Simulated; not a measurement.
The numbers below are computed, except where a source is named.
Nb22+, configuration [Ne] 3p6 3d1 4p2 (not the ground configuration). Code: a radial shooting solver on a logarithmic mesh with Libxc functionals. Model: Dirac Kohn-Sham, PBE, spin-unpolarised, spherical densities, finite nucleus; open shells fill j = l - 1/2 first; Fermi nuclear charge, rms radius 4.324 fm.

Unscreened Slater integrals over Kohn-Sham orbitals (eV). Large and small components are both included. Empty in this configuration: 3s1/2.

\begin{tabular}{lr}
integral & value \\ \hline
F0(4p1/2,4p1/2) & 31.105 \\
F0(4p1/2,3d3/2) & 39.251 \\
G1(4p1/2,3d3/2) & 3.7410 \\
F0(4p1/2,3p3/2) & 38.462 \\
G2(4p1/2,3p3/2) & 3.9878 \\
F0(4p1/2,3p1/2) & 38.612 \\
G0(4p1/2,3p1/2) & 3.3430 \\
F0(4p1/2,3s1/2) & 38.270 \\
G1(4p1/2,3s1/2) & 3.3647 \\
F0(3d3/2,3d3/2) & 70.594 \\
F2(3d3/2,3d3/2) & 36.213 \\
F0(3d3/2,3p3/2) & 65.547 \\
F2(3d3/2,3p3/2) & 31.598 \\
G1(3d3/2,3p3/2) & 34.060 \\
G3(3d3/2,3p3/2) & 22.649 \\
F0(3d3/2,3p1/2) & 66.261 \\
G1(3d3/2,3p1/2) & 35.253 \\
F0(3d3/2,3s1/2) & 64.855 \\
G2(3d3/2,3s1/2) & 25.936 \\
F0(3p3/2,3p3/2) & 62.547 \\
F2(3p3/2,3p3/2) & 31.540 \\
F0(3p3/2,3p1/2) & 63.127 \\
G2(3p3/2,3p1/2) & 31.698 \\
F0(3p3/2,3s1/2) & 61.912 \\
G1(3p3/2,3s1/2) & 40.399 \\
F0(3p1/2,3p1/2) & 63.732 \\
F0(3p1/2,3s1/2) & 62.460 \\
G1(3p1/2,3s1/2) & 40.355 \\
F0(3s1/2,3s1/2) & 61.425 \\
\end{tabular}

Run time: the calculation behind this took 0.08 s on one thread (processor not recorded).
